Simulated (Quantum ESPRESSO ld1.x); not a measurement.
Input file for ld1.x (Quantum ESPRESSO 7.5):

```
 &input
    zed=89.0,
    iswitch=1,
    rel=1,
    lsd=1,
    dft='PZ',
    config='[Xe] 4f14 5d10 6s1 6p6 5f1 7s0 6d0',
    verbosity='high',
    prefix='ld1',
    max_out_wfc=37,
    file_charge='ld1.rho',
 /
```

It prints (banner and zero overlaps left out):

```
     Program LD1 v.7.5 starts

     --------------------------- All-electron run ----------------------------

     scalar relativistic calculation

     atomic number is 89.00
     dft =PZ   lsd =1 sic =0 latt =0  beta=0.20 tr2=1.0E-14
     Exchange-correlation= PZ
                           (   1   1   0   0   0   0   0)
     mesh =2137 r(mesh) =  99.42103 a.u. xmin = -8.00 dx = 0.00800
     1 Ry =  13.60569312 eV, c = 137.03599908

     n l     nl                  e(Ry)          e(Ha)          e(eV)
     1 0     1S 1( 1.00)   -7869.289324119   -3934.644662060-107067.1356400
     2 0     2S 1( 1.00)   -1454.176269722    -727.088134861 -19785.0760726
     2 1     2P 1( 3.00)   -1221.313088362    -610.656544181 -16616.8110874
     3 0     3S 1( 1.00)    -363.827296403    -181.913648202  -4950.1225446
     3 1     3P 1( 3.00)    -298.654445929    -149.327222964  -4063.4007411
     4 0     4S 1( 1.00)     -91.572212567     -45.786106284  -1245.9034228
     4 1     4P 1( 3.00)     -70.261964004     -35.130982002   -955.9627205
     3 2     3D 1( 5.00)    -239.278352566    -119.639176283  -3255.5478360
     5 0     5S 1( 1.00)     -20.959902883     -10.479951441   -285.1740065
     5 1     5P 1( 3.00)     -14.512501387      -7.256250694   -197.4526403
     4 2     4D 1( 5.00)     -47.874650941     -23.937325471   -651.3678091
     4 3     4F 1( 7.00)     -23.769769767     -11.884884884   -323.4041931
     5 2     5D 1( 5.00)      -7.544183452      -3.772091726   -102.6438449
     6 0     6S 1( 1.00)      -4.658474096      -2.329237048    -63.3817690
     6 1     6P 1( 3.00)      -3.105061034      -1.552530517    -42.2465076
     5 3     5F 1( 1.00)      -1.610429191      -0.805214596    -21.9110054
     7 0     7S 1( 0.00)      -1.530546675      -0.765273337    -20.8241484
     6 2     6D 1( 0.00)      -1.586912881      -0.793456440    -21.5910497
     1 0     1S 2( 1.00)   -7869.284059439   -3934.642029719-107067.0640104
     2 0     2S 2( 1.00)   -1454.173343766    -727.086671883 -19785.0362629
     2 1     2P 2( 3.00)   -1221.310313439    -610.655156720 -16616.7733326
     3 0     3S 2( 1.00)    -363.820146346    -181.910073173  -4950.0252631
     3 1     3P 2( 3.00)    -298.647205504    -149.323602752  -4063.3022301
     4 0     4S 2( 1.00)     -91.564604251     -45.782302125  -1245.7999064
     4 1     4P 2( 3.00)     -70.254237771     -35.127118886   -955.8575997
     3 2     3D 2( 5.00)    -239.272164086    -119.636082043  -3255.4636374
     5 0     5S 2( 1.00)     -20.933617395     -10.466808698   -284.8163742
     5 1     5P 2( 3.00)     -14.477480479      -7.238740239   -196.9761566
     4 2     4D 2( 5.00)     -47.866274613     -23.933137307   -651.2538433
     4 3     4F 2( 7.00)     -23.759872441     -11.879936221   -323.2695331
     5 2     5D 2( 5.00)      -7.492018226      -3.746009113   -101.9341009
     6 0     6S 2( 0.00)      -4.570794395      -2.285397197    -62.1888259
     6 1     6P 2( 3.00)      -3.031404385      -1.515702193    -41.2443578
     5 3     5F 2( 0.00)      -1.539093018      -0.769546509    -20.9404273
     7 0     7S 2( 0.00)      -1.509599525      -0.754799763    -20.5391479
     6 2     6D 2( 0.00)      -1.548076692      -0.774038346    -21.0626564

     final scf error:  9.1E-15 reached in  27 iterations

     Etot =  -51376.065088 Ry,  -25688.032544 Ha, -699006.975453 eV
     Total magnetization:    2.00 Bohr mag.

     Ekin =   59679.502575 Ry,   29839.751287 Ha,  811980.997762 eV
     Encl = -129320.158913 Ry,  -64660.079457 Ha,-1759490.396788 eV
     Eh   =   19127.057305 Ry,    9563.528652 Ha,  260236.872034 eV
     Exc  =    -862.466054 Ry,    -431.233027 Ha,  -11734.448461 eV
```

Run on one thread of a shared host, so times are rough (Intel(R) Xeon(R) Processor @ 2.60GHz): 0.99 s of CPU time, 1 s wall, 27 iterations on 2137 mesh points.
